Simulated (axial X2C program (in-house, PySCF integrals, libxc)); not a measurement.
Ω levels of CmBr from open-shell CI on f8 s1

Calculated with an in-house all-electron X2C program for linear molecules (integrals from PySCF): two-component X2C with atomic mean-field Coulomb and Gaunt terms, basis Cm dyall-v3z, Br dyall-v3z (cores contracted in-house). Orbitals come from Hartree–Fock averaged over the configuration Cm f8 s1; CI then distributes these electrons over the f, s shells of Cm.

R = 2.821 Å (near the minimum of the configuration average).

Active spinors (ω > 0):

```
shell    ω  ε (eV)                    character
    f  5/2   -2.46                    100% Cm f
    f  3/2   -2.38                    100% Cm f
    f  1/2   -2.32                     99% Cm f
    f  7/2   -1.29                    100% Cm f
    f  5/2   -1.22                    100% Cm f
    f  3/2   -1.16                    100% Cm f
    f  1/2   -1.13                     99% Cm f
    s  1/2   -2.86  80% Cm s, 14% Cm p, 5% Cm d
```

Lowest levels of this model:

| Ω | energy (cm⁻¹) | g∥ | μ (D) | configuration |
| --- | --- | --- | --- | --- |
| 13/2 | 0 | 19.68 | -5.67 | 100% f8 s1 |
| 11/2 | 260 | 16.44 | -5.66 | 100% f8 s1 |
| 9/2 | 508 | 13.25 | -5.64 | 100% f8 s1 |
| 7/2 | 724 | 10.18 | -5.62 | 100% f8 s1 |
| 5/2 | 892 | 7.22 | -5.60 | 99% f8 s1 |
| 3/2 | 1003 | 4.33 | -5.57 | 99% f8 s1 |
| 1/2 | 1057 | 1.45 | -5.56 | 98% f8 s1 |
| 11/2 | 2369 | 16.18 | -5.67 | 100% f8 s1 |
| 9/2 | 2654 | 13.08 | -5.65 | 100% f8 s1 |
| 7/2 | 2810 | 10.21 | -5.60 | 98% f8 s1 |
| 5/2 | 2935 | 7.16 | -5.56 | 97% f8 s1 |
| 3/2 | 3068 | 4.06 | -5.57 | 98% f8 s1 |
| 1/2 | 3173 | 1.26 | -5.60 | 100% f8 s1 |
| 11/2 | 4246 | 16.57 | -5.66 | 100% f8 s1 |
| 9/2 | 4345 | 12.78 | -5.65 | 100% f8 s1 |
| 7/2 | 4462 | 9.25 | -5.63 | 99% f8 s1 |
| 5/2 | 4596 | 5.87 | -5.63 | 100% f8 s1 |
| 3/2 | 4677 | 2.96 | -5.56 | 98% f8 s1 |
| 1/2 | 4679 | 0.87 | -5.44 | 93% f8 s1 + 7% f7 s2 |
| 7/2 | 4701 | 11.95 | -5.21 | 86% f8 s1 + 14% f7 s2 |
| 5/2 | 4894 | 8.11 | -5.38 | 92% f8 s1 + 8% f7 s2 |
| 1/2 | 4965 | 2.43 | -5.59 | 100% f8 s1 |
| 9/2 | 4989 | 14.80 | -5.60 | 100% f8 s1 |
| 3/2 | 5031 | 5.68 | -5.59 | 100% f8 s1 |

g∥ is the magnitude of 2⟨Lz + ge Sz⟩ for the +Ω component. μ is positive if the Br end is positive.

(1) From Ω and g∥ of the lowest level, whose 2⟨Lz + ge Sz⟩ is positive, find ⟨Sz⟩ and ⟨Lz⟩ (ge = 2.0023).

Occupations of the active spinors in the lowest level by ω, shell by shell in order of energy: -7/2: 0.00; -5/2: 0.95 0.05; -3/2: 0.87 0.13; -1/2: 0.76 0.24 0.00; 1/2: 0.61 0.39 1.00; 3/2: 0.45 0.55; 5/2: 1.00 1.00; 7/2: 1.00. The leading determinant has weight 0.21 among 325.

This point took 4.1 s on 1 thread of Arm Neoverse V1 (shared host).

Dynamic correlation is missing, so gaps between terms are too wide and other configurations may lie lower; the lowest level listed is that of this model, not necessarily the ground state. At most 4 roots were kept for each Ω > 0 (twice that for Ω = 0) within 2.2 eV of the lowest, so higher up levels can be missing between those listed; levels with Ω > 0 are doubly degenerate and listed once, Ω = 0 levels singly.

## Answers

(1) Ω = ⟨Lz⟩ + ⟨Sz⟩ = 13/2 and ⟨Lz⟩ + ge⟨Sz⟩ = 9.840, so ⟨Sz⟩ = 3.33 and ⟨Lz⟩ = 3.17.
